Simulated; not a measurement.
Task: All-electron calculation, non-relativistic Kohn-Sham, LB94 model potential, spin-polarised, spherical densities, point nucleus; open shells are filled with parallel spins first (spin-orbit coupling, left out, can overturn this in heavy ions). Program: a radial shooting solver on a logarithmic mesh with Libxc functionals. Response by self-consistent Sternheimer equations with the Hartree and adiabatic LDA kernel. For heavy and open-shell atoms this level of theory can miss by tens of per cent. Estimate the static dipole polarisabilities of Th ([Rn] 6d2 7s2) and Er ([Xe] 4f12 6s2) and the C6 coefficients of the three pairs.

Result: alpha = 172.8 and 140.1 bohr^3; C6 = 3095 (Th-Th), 2453 (Th-Er), 1950 (Er-Er) hartree bohr^6.

Run times: two timed runs behind this took 2.6 s of wall time each, on one thread (processor not recorded).
